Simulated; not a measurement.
Values are calculated unless marked as measured or tabulated.
Neutral gold, configuration [Xe] 4f14 5d10 6s0.5 6p0.5 (fractional occupations, a model configuration). Level of theory: scalar-relativistic Kohn-Sham, BLYP, spin-unpolarised, spherical densities, point nucleus (a radial shooting solver on a logarithmic mesh with Libxc functionals).

Radial electron density D(r) = 4 pi r^2 rho(r):

```
   r/bohr * D(r) (the largest magnitude, 148, reaches the edge; | marks zero)
 0.003201 |                 *
 0.003757 |                     *
 0.004444 |                         *
 0.005215 |                            *
  0.00612 |                                *
 0.007182 |                                   *
 0.008496 |                                      *
  0.00997 |                                       *
   0.0117 |                                        *
  0.01373 |                                       *
  0.01611 |                                     *
  0.01906 |                                    *
  0.02237 |                                   *
  0.02625 |                                     *
   0.0308 |                                        *
  0.03644 |                                              *
  0.04276 |                                                   *
  0.05018 |                                                      *
  0.05888 |                                                     *
   0.0691 |                                                *
  0.08174 |                                           *
  0.09592 |                                          *
   0.1126 |                                             *
   0.1321 |                                                 *
   0.1563 |                                                 *
   0.1834 |                                           *
   0.2152 |                                 *
   0.2525 |                           *
   0.2963 |                            *
   0.3506 |                                *
   0.4114 |                               *
   0.4828 |                         *
   0.5665 |                 *
   0.6702 |           *
   0.7865 |        *
   0.9229 |       *
    1.083 |      *
    1.271 |    *
    1.503 |   *
    1.764 | *
     2.07 |*
     2.43 |*
    2.874 *
    3.373 *
    3.958 *
    4.645 *
    5.451 *
    6.448 *
    7.567 *
     8.88 *
    10.42 *
    12.33 *
    14.47 *
    16.98 *
```

D(r) has 4 maxima, at r = 0.0112, 0.0522, 0.144, 0.377 bohr, and minima at 0.0218, 0.0929, 0.265 bohr, inside which lie 1.89, 10.99, 29.93 electrons.

The run behind this needed 0.18 s of wall time on one thread of Arm Neoverse V2. The host was shared with other jobs.
